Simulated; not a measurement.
Gas-phase electronic energies from the program, PBE0-D4/def2-TZVP geometries. CBS: MP2 limit from def2 TZ/QZ plus the TZ coupled-cluster correction, frozen cores. This one scheme is used for every species. def2 core potentials past Kr. For In outer-core shells are correlated without core-valence functions, which leaves a few kJ/mol of doubt a bond. One conformer a species, not always the lowest.

Reaction (substitution at a C–O bond): `N=C(O)[O][InH2]` + NH₃ → `N=C(N)O` + `[OH][InH2]`

```json
{"species": "`N=C(O)[O][InH2]`", "CCSD(T)/def2-SVP energy (Eh)": "-434.18157"}
{"species": "NH₃", "CCSD(T)/def2-SVP energy (Eh)": "-56.35487"}
{"species": "`N=C(N)O`", "CCSD(T)/def2-SVP energy (Eh)": "-224.48054"}
{"species": "`[OH][InH2]`", "CCSD(T)/def2-SVP energy (Eh)": "-266.04965"}
```

Q: Work out ΔE.

A: ΔE = (-224.48054) + (-266.04965) − (-434.18157) − (-56.35487) = 0.00625 Eh = +3.9 kcal/mol. CCSD(T)/CBS gives +2.7 kcal/mol.

Largest T1 diagnostic among the species: 0.017.

From BLYP to BHLYP (50 % exact exchange), in def2-TZVPP and without D4, ΔE moves by +1.8 kcal/mol. Leaving LDA and LC-ωPBE aside and taking each functional with its dispersion term where it has one, the values, not all of them listed here, spread over 2.0 kcal/mol, from PBE-D4 to BHLYP-D4.

Wall times of runs on species here (4 to 9 atoms): LC-wPBE/def2-TZVPP single point (4 runs), 0.75 to 3.2 s each on 2 threads; PBE0-D4/def2-TZVP vibrational analysis (4 runs), 7.5 s to 1.8 min each on 2 threads, plus one NVIDIA H100 GPU for one of the runs. They ran on AMD EPYC 7R13 or Arm Neoverse V2. The hosts and some GPUs were shared, so the times are rough. The program was a development build.
